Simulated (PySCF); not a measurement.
Point groups of optimised structures. Method used: PBE0/def2-SVPD in PySCF (dipole) on a GFN2-xTB geometry, gas phase. The symmetry is that of the one conformer found, every atom within 0.08 Å of its image; none is proved a minimum here.

**Question.** `[CH3:1][CH2:2][O:3][C:4]([CH3:5])([CH3:6])[CH3:7]` with C1–C2–O3–C4 180° (tert-butyl ethyl ether): symmetry, top, dipole?

**Answer.** Cs; near-prolate asymmetric top; symmetry number 1; 2 operations, which sort the 21 atoms into 14 sets; dipole 1.18 D, in the ab plane, which is the mirror.

**Question.** `[NH2:1][C:2](=[O:3])[CH:4]=[C:5]1[CH2:6][CH2:7][CH2:8]1` with H–N1–C2–O3 -1° and -179°, N1–C2–C4–C5 179°: symmetry, top, dipole?

**Answer.** Cs; near-prolate asymmetric top; symmetry number 1; 2 operations, which sort the 17 atoms into 14 sets; dipole 3.25 D, in the ab plane, which is the mirror; A, B, C = 5657, 1190, 1001 MHz; heavy atoms equivalent by symmetry: none.

**Question.** Point group, rotor type and polarity of `[CH3:1][CH2:2][C@@H:3]([CH3:4])[C@H:5]([CH3:6])[OH:7]` with C1–C2–C3–C4 78°, C2–C3–C5–C6 73°, C3–C5–O7–H 66°?

**Answer.** C1; asymmetric top; symmetry number 1; this conformer is chiral (no improper operation); dipole 1.70 D; A, B, C = 3427, 1742, 1479 MHz.

Cost: 3 timed runs behind this (TDDFT PBE0/def2-SVPD; inputs of 17 to 21 atoms) took 56 s to 1.7 min of wall time each, on one thread of Arm Neoverse N1 or Intel Xeon Platinum 8488C. The hosts were shared, so the times are rough.
